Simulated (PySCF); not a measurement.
Substituent effects on chemical shifts

Parent skeleton `[F:1][CH2:2][SiH:3]1[CH2:4][CH2:5][NH:6]1`; one hydrogen on atom 5 is replaced by X. Hydrogens on one atom are averaged.

Level of theory: shieldings: GIAO PBE0/pcSseg-1, GFN2-xTB structure, in PySCF 2.14.0 with density-fitted response routines (one conformer, no solvent, no relativistic terms, equivalent nuclei averaged).

δ = σ(ref) − σ, references computed at the same level: ¹⁹F (170.95 ppm) against CFCl3; TMS for ¹³C (186.93 ppm) and ²⁹Si (349.16 ppm) and ¹H (31.72 ppm); ¹⁵N (267.73 ppm) against NH3.

**Question.** Give δ (ppm) for X = CH2NH2, CHF2, C2H5, CH=NH, iPr, nPr, propynyl, CH3, CH2CN.

**Answer.** 
```csv
X,SMILES,F1,C2,Si3,C4,C5,N6,H(C2),H(Si3),H(C4)
CH2NH2,NC[C@@H]1C[Si@@H](CF)N1,-305.0,81.7,11.3,19.1,63.8,51.3,4.95,5.90,1.33
CHF2,FC[Si@@H]1C[C@@H](C(F)F)N1,-309.2,84.2,12.5,13.1,60.4,43.2,4.97,5.87,1.59
C2H5,CC[C@@H]1C[Si@H](CF)N1,-310.0,80.8,-5.8,21.5,60.4,53.1,4.84,5.76,1.42
CH=NH,[H]/N=C\[C@@H]1C[Si@H](CF)N1,-311.1,80.5,-1.9,19.9,59.1,35.3,4.93,5.80,1.55
iPr,CC(C)[C@@H]1C[Si@H](CF)N1,-310.0,85.6,-10.6,18.9,65.1,52.5,4.83,5.76,1.30
nPr,CCC[C@@H]1C[Si@@H](CF)N1,-309.2,80.6,6.5,21.4,60.6,55.8,4.91,5.92,1.45
propynyl,CC#C[C@@H]1C[Si@H](CF)N1,-308.1,80.9,-0.3,25.3,47.3,53.1,4.91,5.72,1.86
CH3,C[C@@H]1C[Si@@H](CF)N1,-310.4,84.8,-0.4,20.8,55.8,59.7,4.89,5.98,1.31
CH2CN,N#CC[C@@H]1C[Si@@H](CF)N1,-311.2,84.1,-0.4,19.9,57.9,56.1,4.94,5.93,1.63
```

**Question.** Which position responds most, and to which substituents?

**Answer.** N6: from 35.3 ppm with CH=NH to 59.7 ppm with CH3.

Unscaled 19F shifts against computed CFCl3 carry errors that often reach 10 to 50 ppm. Experimental scales use liquid or dissolved standards, which lie at an offset from isolated NH3 (liquid NH3: subtract about 20 ppm).

Timing: 9 timed runs behind this (PBE0/pcSseg-1 NMR shielding; inputs of 17 to 23 atoms) took 81 s to 3.7 min of wall time each (median 2 min), on one thread of Intel Xeon at 2.5 GHz. The hosts were shared, so the times are rough.
